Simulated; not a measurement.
Frontier orbitals of CH5ClN2Si (`C=N[SiH](N)Cl`).

```xyz
10

C    -1.9188    0.5466    0.2687
N    -0.7978    0.7614   -0.2559
Si    0.7488    0.1817    0.2528
N     1.5639   -0.7152   -0.9362
Cl    0.5623   -1.0747    1.8836
H    -2.8256    0.9837   -0.1652
H    -2.0642   -0.0730    1.1659
H     1.5270    1.3752    0.6367
H     1.8240   -0.2861   -1.8096
H     1.3805   -1.6997   -1.0408
```

Total charge 0; spin multiplicity 1. Geometry: relaxed with PBE0-D4/def2-TZVP. It is one conformer, not always the lowest. Basis def2-TZVPP, the Gaussian-basis code of the program.

```json
{"functional": "LDA (SPW92)", "HOMO (eV)": "-6.02", "LUMO (eV)": "-2.44", "gap (eV)": "3.58"}
{"functional": "PBE", "HOMO (eV)": "-5.90", "LUMO (eV)": "-2.18", "gap (eV)": "3.72"}
{"functional": "PBE0", "HOMO (eV)": "-7.30", "LUMO (eV)": "-1.07", "gap (eV)": "6.23"}
{"functional": "r2SCANh", "HOMO (eV)": "-6.70", "LUMO (eV)": "-1.55", "gap (eV)": "5.15"}
{"functional": "ωB97X-V", "HOMO (eV)": "-9.72", "LUMO (eV)": "1.27", "gap (eV)": "10.99"}
{"functional": "ωB97M-V", "HOMO (eV)": "-9.62", "LUMO (eV)": "1.15", "gap (eV)": "10.77"}
```

Against PBE, PBE0 changes HOMO and LUMO by −1.40 and +1.11 eV, ωB97M-V by −3.72 and +3.32 eV. A gap of 3.72 eV thus becomes 10.77 eV for the same molecule, so an orbital gap means little without its functional. A positive LUMO is unbound and depends on the basis.

Wall times of runs on this molecule (10 atoms): PBE0-D4/def2-TZVPP single point, 2.9 s; wB97X-V/def2-TZVPP single point, 7 s; B97M-V/def2-TZVPP single point, 8 s; wB97M-V/def2-TZVPP single point, 11 s; PBE0-D4/def2-TZVP relaxation, 68 s; PBE0-D4/def2-TZVP vibrational analysis, 2.2 min. They ran on 4 threads of Arm Neoverse V2. The hosts were shared, so the times are rough. The program was a development build.
